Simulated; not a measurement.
Mulliken charges of CH$_{4}$AlNO (`N=C[O][AlH2]`) from B3LYP/def2-TZVPP (PBE0-D4/def2-TZVP geometry).

| atom | x (Å) | y (Å) | z (Å) | charge (e) |
| --- | --- | --- | --- | --- |
| N1 | -0.056 | 1.926 | -0.067 | -0.271 |
| C2 | 0.635 | 1.039 | 0.497 | 0.100 |
| O3 | 0.363 | -0.265 | 0.643 | -0.322 |
| Al4 | -0.320 | -1.518 | -0.296 | 0.505 |
| H5 | -0.920 | 1.546 | -0.456 | 0.130 |
| H6 | 1.581 | 1.317 | 0.964 | 0.113 |
| H7 | -0.496 | -2.886 | 0.459 | -0.127 |
| H8 | -0.693 | -1.216 | -1.799 | -0.129 |

Task: By hand: the dipole of these point charges (1 e Å = 4.8032 D).

Result: Σ q r = (0.012, -0.226, -0.065) e Å, of length 0.235 e Å = 1.13 D.

Task: How does the dipole of the full density compare? (Estimate.)

Result: The calculation gave: (-0.053, -0.497, -0.045) e Å, 2.41 D; the point charges give 0.47 times that, at 14° from its direction.

Point charges leave out the atoms' own dipoles, such as those of lone pairs, and Mulliken's split depends on the basis, so the two needn't agree.

B3LYP here is the variant with VWN-RPA as its local correlation; programs differ in this.

Wall-clock times of runs on this molecule (8 atoms): PBE0-D4/def2-TZVPP single point, 2.8 s; PBE0-D4/def2-TZVP vibrational analysis, 99 s; PBE0-D4/def2-TZVP relaxation, 1.9 min. They ran on 2 threads of Arm Neoverse V1. The hosts were shared, and the program was a development build.
